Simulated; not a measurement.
Program: an electronic-structure code.

Input:

```yaml
crystal:
  lattice:
    - [5.048742, 0.0, 0.0]
    - [2.524371, 4.372339, 0.0]
    - [0.0, 0.0, 15.776426]
  atoms:
    - { symbol: H, position: [0.1666667, 0.1666667, 0.0633857] }
    - { symbol: H, position: [0.6666667, 0.1666667, 0.0633857] }
    - { symbol: H, position: [0.1666667, 0.6666667, 0.0633857] }
    - { symbol: H, position: [0.6666667, 0.6666667, 0.0633857] }
    - { symbol: C, position: [0.1666667, 0.1666667, 0.13311] }
    - { symbol: C, position: [0.6666667, 0.1666667, 0.13311] }
    - { symbol: C, position: [0.1666667, 0.6666667, 0.13311] }
    - { symbol: C, position: [0.6666667, 0.6666667, 0.13311] }
    - { symbol: C, position: [-0.1666667, 0.3333333, 0.1657717] }
    - { symbol: C, position: [0.3333333, 0.3333333, 0.1657717] }
    - { symbol: C, position: [-0.1666667, 0.8333333, 0.1657717] }
    - { symbol: C, position: [0.3333333, 0.8333333, 0.1657717] }
    - { symbol: C, position: [-0.16700846, 0.33400168, 0.26297263] }
    - { symbol: C, position: [0.33318024, 0.3336744, 0.26333411] }
    - { symbol: C, position: [-0.16635101, 0.83294638, 0.2638516] }
    - { symbol: C, position: [0.33341089, 0.83290964, 0.2638011] }
    - { symbol: C, position: [-0.00159157, 0.00352927, 0.29762717] }
    - { symbol: C, position: [0.49999267, -2.903e-05, 0.29389142] }
    - { symbol: C, position: [-0.00043568, 0.49980091, 0.29369022] }
    - { symbol: C, position: [0.5006284, 0.4998043, 0.29367652] }
    - { symbol: H, position: [-0.00047693, 0.49621225, 0.36391967] }
    - { symbol: H, position: [0.50407792, 0.49646277, 0.36385454] }
    - { symbol: B, position: [-0.00169346, 0.00320424, 0.39772472] }
    - { symbol: H, position: [0.11809495, -0.2301817, 0.43848539] }
    - { symbol: H, position: [0.49898831, 0.00148272, 0.3650292] }
    - { symbol: H, position: [-0.1202634, 0.2357385, 0.43898864] }
basis:
  ecutwfc: 420.0
kpoints:
  mp_grid: { grid: [3, 3, 1] }
hamiltonian:
  xc: pbesol
  pseudopotentials: { kind: paw, paw: { folder: soft_1 } }
scf:
  occupations: { method: fermi_dirac, width: 0.05 }
  lower_state_search: "off"
  max_iter: 65
neb:
  images: 3
  f_tol: 0.05
  max_iterations: 8
  order_check: false
  spring: 50.0
  optimiser: fire
  constraints: [{ sites: [0, 1, 2, 3, 4, 5, 6, 7, 8, 9, 10, 11] }]
  final_atoms:
    - { symbol: H, position: [0.16666668, 0.16666667, 0.06338571] }
    - { symbol: H, position: [0.66666673, 0.16666667, 0.06338571] }
    - { symbol: H, position: [0.16666669, 0.6666667, 0.06338571] }
    - { symbol: H, position: [0.66666673, 0.6666667, 0.06338571] }
    - { symbol: C, position: [0.16666668, 0.16666667, 0.13311] }
    - { symbol: C, position: [0.66666673, 0.16666667, 0.13311] }
    - { symbol: C, position: [0.16666669, 0.6666667, 0.13311] }
    - { symbol: C, position: [0.66666673, 0.6666667, 0.13311] }
    - { symbol: C, position: [-0.16666667, 0.33333335, 0.16577171] }
    - { symbol: C, position: [0.33333337, 0.33333335, 0.16577171] }
    - { symbol: C, position: [-0.16666666, 0.83333337, 0.16577171] }
    - { symbol: C, position: [0.33333338, 0.83333337, 0.16577171] }
    - { symbol: C, position: [-0.16716641, 0.33352832, 0.263753] }
    - { symbol: C, position: [0.33360127, 0.3332126, 0.26332419] }
    - { symbol: C, position: [-0.16708513, 0.83368636, 0.26390553] }
    - { symbol: C, position: [0.33391113, 0.83301062, 0.26296528] }
    - { symbol: C, position: [0.00367677, -0.00142363, 0.29762305] }
    - { symbol: C, position: [0.49967625, -0.00029476, 0.29372455] }
    - { symbol: C, position: [-0.00025494, 0.50007029, 0.29390068] }
    - { symbol: C, position: [0.49970599, 0.50065216, 0.29362218] }
    - { symbol: H, position: [0.00114196, 0.49875033, 0.36504612] }
    - { symbol: H, position: [0.49646856, 0.50397673, 0.3637486] }
    - { symbol: B, position: [0.00350076, -0.0005689, 0.39768089] }
    - { symbol: H, position: [-0.50413029, -0.00010952, 0.36400769] }
    - { symbol: H, position: [0.23525155, -0.12847825, 0.43905672] }
    - { symbol: H, position: [-0.22945276, 0.12857418, 0.43833936] }
  n_images: 5
```

Run as:

```bash
$ dft run input.yaml --threads 1 --pin off --max-ram 3072MiB --backend cpu --events-out ev --progress --plain --runs-dir out
```

Q: Does this input run?

A: The program refused the input.

```
Error: YAML parse error: error: line 79 column 3: unknown field `n_images`, expected one of images, spring, climbing, order_check, relax_end_points, f_tol, exx_force_gate, max_iterations, max_displacement, density_extrapolation, optimiser, initial_path, freeze_fraction, magnetization_jump, magnetization_bend, levels_near_fermi, parallel_images, constraints, final_atoms
  --> <input>:79:3
   |
77 |     - { symbol: H, position: [0.23525155, -0.12847825, 0.43905672] …
78 |     - { symbol: H, position: [-0.22945276, 0.12857418, 0.43833936] …
79 |   n_images: 5
   |   ^ unknown field `n_images`, expected one of images, spring, climbing, order_check, relax_end_points, f_tol, exx_force_gate, max_iterations, max_displacement, density_extrapolation, optimiser, initial_path, freeze_fraction, magnetization_jump, magnetization_bend, levels_near_fermi, parallel_images, constraints, final_atoms
80 | checkpoint: { write: ck, compress: false, write_wavefunctions: fals…
```

Run time: the PBEsol path search behind this (26 atoms in its input) lasted 0.02 s of wall time on one thread of Arm Neoverse V2. The host was shared, and the program was a development build.
